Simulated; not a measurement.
Predict a relaxed structure of cis-Hf(py)2Cl4 (C10H10Cl4HfN2), charge 0, singlet, at r2SCAN-D4/def2-SVP.


```csv
atom,x (Å),y (Å),z (Å)
C1,-0.543,-0.492,1.606
C2,-1.314,-0.020,2.667
C3,-0.718,0.816,3.612
C4,0.627,1.154,3.454
C5,1.324,0.652,2.357
C6,-0.372,0.918,-1.445
C7,-1.465,1.338,-2.199
C8,-1.984,0.480,-3.170
C9,-1.391,-0.772,-3.343
C10,-0.310,-1.123,-2.537
Cl11,3.106,-1.735,-2.409
Cl12,3.774,-1.568,1.298
Cl13,0.747,-3.001,-0.039
Cl14,2.741,1.324,-0.541
Hf15,2.141,-1.028,-0.349
N16,0.750,-0.159,1.446
N17,0.193,-0.293,-1.602
H18,-0.958,-1.177,0.862
H19,-2.361,-0.320,2.748
H20,-1.292,1.196,4.462
H21,1.142,1.800,4.168
H22,2.375,0.900,2.190
H23,0.090,1.570,-0.700
H24,-1.888,2.331,-2.029
H25,-2.836,0.784,-3.786
H26,-1.755,-1.479,-4.092
H27,0.176,-2.097,-2.631
```
The metal has 6 neighbours: Cl 2.38 Å, Cl 2.38 Å, Cl 2.44 Å, Cl 2.44 Å, N 2.43 Å, N 2.43 Å. This is one stationary point.

In the def2 sets Hf takes a core potential; there is no spin–orbit coupling. The restricted singlet is unstable towards broken spin symmetry in Hartree–Fock (as tested in another run); at r2SCAN-D4/def2-SVP this wasn't settled.

The r2SCAN-D4/def2-SVP relaxation behind this (27 atoms in its input) took 43 s of wall time on one NVIDIA H100 GPU, with 2 threads of AMD EPYC 7R13. The host and GPU were shared, so the time is rough. The program was a development build.
